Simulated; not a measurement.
AgCBrO⁻, that is Ag(CO)Br with one electron more. The state is a doublet with charge -1. Geometry PBE0-D4/def2-SVP, that of the neutral singlet; atoms count from 1.

Cartesian coordinates in Å:
```
Ag 0.139 -0.395 -0.551
C -0.228 0.754 1.063
O -0.453 1.397 1.961
Br 0.542 -1.756 -2.473
```

In the def2 sets Ag takes a core potential; there is no spin–orbit coupling. The highest occupied level of the charge -1 doublet lies above zero (up to 1.34 eV). By energy differences its removal costs 0.63 eV (vertical, to the charge 0 singlet, at PBE0-D4/def2-TZVPD); a positive level beside a positive removal energy at the same level points to self-interaction error.

(1) Estimate the Mulliken populations from the PBE0/def2-TZVPD orbitals of the program.

(2) Where does the spin sit?

(3) And the Mayer bond orders between bonded heavy atoms (over 0.3)?

## Answers

(1) 
| atom | charge (e) | spin (α − β) | d electrons |
| --- | --- | --- | --- |
| Ag1 | -0.35 | 0.24 | 9.74 |
| C2 | 0.15 | 0.57 | – |
| O3 | -0.31 | 0.22 | – |
| Br4 | -0.49 | -0.03 | – |
Mulliken values and Mayer orders depend strongly on the basis. With diffuse functions, as here, like atoms can get unlike values, and bond orders can come out too low or too high.

(2) Summed by element: Ag 0.24, C 0.57, O 0.22, Br -0.03, of 1 unpaired in all. Largest on single atoms: C2 0.57, Ag1 0.24, O3 0.22.

(3) Ag1–C2 0.92 (2.02 Å); Ag1–Br4 0.89 (2.39 Å); C2–O3 2.15 (1.13 Å).
